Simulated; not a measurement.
A set of 12 reactions (ligand exchange), with CCSD(T)/CBS values in kJ/mol:

```csv
reaction,ΔE
`[F][GeH]([F])[O][SiH3]` + `C=CN[SiH2]Cl` → `C=CN([SiH3])[SiH2]Cl` + `[OH][GeH]([F])[F]`,59.1
`[F][AlH][S][SiH3]` + `N[SiH](N)O` → `N[SiH](N)O[SiH3]` + `[F][AlH][SH]`,-44.0
`OB(O[SiH3])O[SiH3]` + `CC(N)O` → `CC(O)N[SiH3]` + `OB(O)O[SiH3]`,31.8
`OC(F)[SiH2][SiH3]` + `C[SiH](N)O` → `C[SiH](N)O[SiH3]` + `OC(F)[SiH3]`,-104.4
`[AlH2][SiH]([SiH3])Cl` + `[OH][SnH2][OH]` → `[OH][SnH2][O][SiH3]` + `[AlH2][SiH2]Cl`,-95.6
`[NH2][Mg][Br]` + CH₃OH → `C[O][Mg][Br]` + NH₃,-62.4
`[CH3][Ga]([CH3])[OH]` + H₂Se → `[CH3][Ga]([CH3])[SeH]` + H₂O,-49.9
`O[SiH2]B(O)F` + HBr → `OB(F)Br` + `O[SiH3]`,-96.6
`OC(=[Se])O[SiH3]` + `C[SiH](O)O` → `C[SiH](O)O[SiH3]` + `OC(O)=[Se]`,-19.2
`[F][Ge]([F])([F])[SeH]` + `CNC` → `C[N](C)[Ge]([F])([F])[F]` + H₂Se,26.1
`F[Si]O[SiH3]` + `O[SiH2][SiH3]` → `[SiH3]O[SiH2][SiH3]` + `O[Si]F`,-8.0
`N[SiH2][SiH2]Cl` + CH₃NH₂ → `CN[SiH2][SiH2]N` + HCl,54.5
```

Isolated molecules relaxed with PBE0-D4/def2-TZVP; ΔE leaves out vibrations. CCSD(T)/CBS is the MP2 limit (def2-TZVPP, def2-QZVPP) plus CCSD(T) − MP2 in def2-TZVPP, frozen cores. This one scheme is used for every species. Functionals use def2-TZVPP. B3LYP here is the variant with VWN-RPA as its local correlation; programs differ in this. Elements past krypton have def2 core potentials. For Br, Ga, Ge, Mg, Se, Sn outer-core shells are correlated without core-valence functions, which leaves a few kJ/mol of doubt a bond. Scalar relativity is left out up to krypton. Each species was taken in one conformer, which may not be the lowest.

Give the mean, mean absolute and largest difference (level minus CCSD(T)/CBS, kJ/mol) for: PBE-D4, r2SCAN-D4, B3LYP-D4, ωB97X-V, ωB97M-V, PBE, r2SCAN, SCS-MP2/def2-TZVPP, CCSD/def2-TZVPP, CCSD(T)/def2-TZVPP, MP2/def2-QZVPP, HF/CBS(def2), MP2/CBS(def2), CCSD/CBS(def2). (An estimate is asked.)

Computed: 
| level | mean | mean absolute | largest |
| --- | --- | --- | --- |
| PBE-D4 | 7.7 | 9.5 | 29.9 |
| r2SCAN-D4 | 2.7 | 3.7 | 9.5 |
| B3LYP-D4 | 0.9 | 3.3 | 7.4 |
| ωB97X-V | 1.5 | 2.4 | 8.2 |
| ωB97M-V | 0.5 | 1.9 | 4.9 |
| PBE | 9.3 | 10.4 | 28.7 |
| r2SCAN | 3.3 | 4.4 | 10.9 |
| SCS-MP2/def2-TZVPP | -2.9 | 4.8 | -12.9 |
| CCSD/def2-TZVPP | -1.2 | 3.4 | -6.8 |
| CCSD(T)/def2-TZVPP | -0.6 | 2.1 | -4.9 |
| MP2/def2-QZVPP | -2.5 | 2.9 | -9.7 |
| HF/CBS(def2) | -5.0 | 14.9 | -33.4 |
| MP2/CBS(def2) | -2.0 | 3.6 | -9.9 |
| CCSD/CBS(def2) | -0.7 | 1.9 | 4.7 |

The largest T1 diagnostic in the set is 0.016, for `OC(=[Se])O[SiH3]` (customary mark 0.02).

CCSD(T)/CBS is a level of theory with its own doubt, and the functionals carry their triple-zeta basis error, so these figures describe this set and don't rank the functionals.

Wall-clock times of runs on species here (2 to 15 atoms): PBE-D4/def2-TZVPP single point (47 runs), 0.25 to 12 s each on 2 to 4 threads, plus one NVIDIA H100 GPU for 7 of the runs; wB97X-V/def2-TZVPP single point (47 runs), 0.5 to 21 s each on 2 to 4 threads, plus one NVIDIA H100 GPU for 7 of the runs; wB97M-V/def2-TZVPP single point (47 runs), 0.55 to 66 s each on 2 to 4 threads, plus one NVIDIA H100 GPU for 7 of the runs; PBE0-D4/def2-TZVP vibrational analysis (37 runs), 0.8 s to 4.3 min each on 2 to 4 threads, plus one NVIDIA H100 GPU for one of the runs. They ran on various AMD EPYC and Arm Neoverse processors (where recorded). Some hosts and some GPUs were shared, so the times are rough. The program was a development build.
